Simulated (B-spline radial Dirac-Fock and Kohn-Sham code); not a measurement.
## Magnetic form factor of the 5f shell of Cf³⁺

System: Cf³⁺, [Rn] 5f9.

Input of the calculation (task.json; shells as n, l, electrons):

```json
{"items": [{
  "Z": 98,
  "q": 3,
  "cfg": [[1, 0, 2], [2, 0, 2], [2, 1, 6], [3, 0, 2], [3, 1, 6], [3, 2, 10], [4, 0, 2], [4, 1, 6], [4, 2, 10], [4, 3, 14], [5, 0, 2], [5, 1, 6], [5, 2, 10], [5, 3, 9], [6, 0, 2], [6, 1, 6]],
  "A": 251,
  "rrms": 5.8435,
  "do": ["scatter"],
  "s": [0.0, 0.05, 0.1, 0.15, 0.2, 0.25, 0.3, 0.35, 0.4, 0.45, 0.5, 0.6, 0.7, 0.8, 0.9, 1.0, 1.1, 1.2, 1.4, 1.6, 1.8, 2.0, 2.5, 3.0, 3.5, 4.0, 5.0, 6.0],
  "pz": [0, 0.1, 0.14, 0.19, 0.26, 0.35, 0.48, 0.66, 0.9, 1.2, 1.7, 2.3, 3.2, 4.3, 5.9, 8.1, 11.0, 15.0, 21.0, 28.0, 39.0],
  "hv_scatter": [2000, 5000, 10000, 17479.3, 50000, 200000, 500000, 1000000]
}]}
```

Run with: `python xray_run.py task.json out`

Calculated with a radial B-spline solver, using Dirac-Fock orbitals of the configuration average with a finite nucleus. ⟨j_K⟩ is the integral of the 5f radial density with the spherical Bessel function j_K(4πsr), s = sin θ/λ.

Hund's rules give S = 5/2, L = 5, J = 15/2 for 5f9, so g = 1.333, and the dipole approximation is F = ⟨j0⟩ + C₂⟨j2⟩ with C₂ = (2 − g)/g = 0.500.

| s (Å⁻¹) | ⟨j0⟩ | ⟨j2⟩ | ⟨j4⟩ | ⟨j6⟩ | F (dipole) |
| --- | --- | --- | --- | --- | --- |
| 0 | 1.0000 | 0.0000 | 0.0000 | 0.0000 | 1.0000 |
| 0.05 | 0.9730 | 0.0107 | 0.0001 | 0.0000 | 0.9784 |
| 0.1 | 0.8971 | 0.0400 | 0.0008 | 0.0000 | 0.9171 |
| 0.15 | 0.7853 | 0.0808 | 0.0036 | 0.0001 | 0.8257 |
| 0.2 | 0.6541 | 0.1242 | 0.0097 | 0.0006 | 0.7163 |
| 0.25 | 0.5194 | 0.1629 | 0.0194 | 0.0018 | 0.6009 |
| 0.3 | 0.3931 | 0.1919 | 0.0321 | 0.0040 | 0.4891 |
| 0.35 | 0.2824 | 0.2094 | 0.0466 | 0.0075 | 0.3871 |
| 0.4 | 0.1908 | 0.2156 | 0.0615 | 0.0123 | 0.2986 |
| 0.45 | 0.1187 | 0.2119 | 0.0754 | 0.0182 | 0.2247 |
| 0.5 | 0.0647 | 0.2006 | 0.0874 | 0.0247 | 0.1649 |
| 0.6 | 0.0010 | 0.1637 | 0.1036 | 0.0385 | 0.0828 |
| 0.7 | -0.0214 | 0.1201 | 0.1087 | 0.0510 | 0.0387 |
| 0.8 | -0.0208 | 0.0796 | 0.1043 | 0.0604 | 0.0190 |
| 0.9 | -0.0102 | 0.0468 | 0.0933 | 0.0659 | 0.0132 |
| 1 | 0.0026 | 0.0231 | 0.0788 | 0.0675 | 0.0141 |
| 1.1 | 0.0136 | 0.0078 | 0.0631 | 0.0657 | 0.0175 |
| 1.2 | 0.0212 | -0.0006 | 0.0480 | 0.0613 | 0.0209 |
| 1.4 | 0.0265 | -0.0043 | 0.0234 | 0.0481 | 0.0244 |
| 1.6 | 0.0228 | 0.0004 | 0.0080 | 0.0333 | 0.0230 |

Radial moments of the shell: ⟨r²⟩ = 1.487, ⟨r⁴⟩ = 4.357, ⟨r⁶⟩ = 23.37 in powers of bohr.
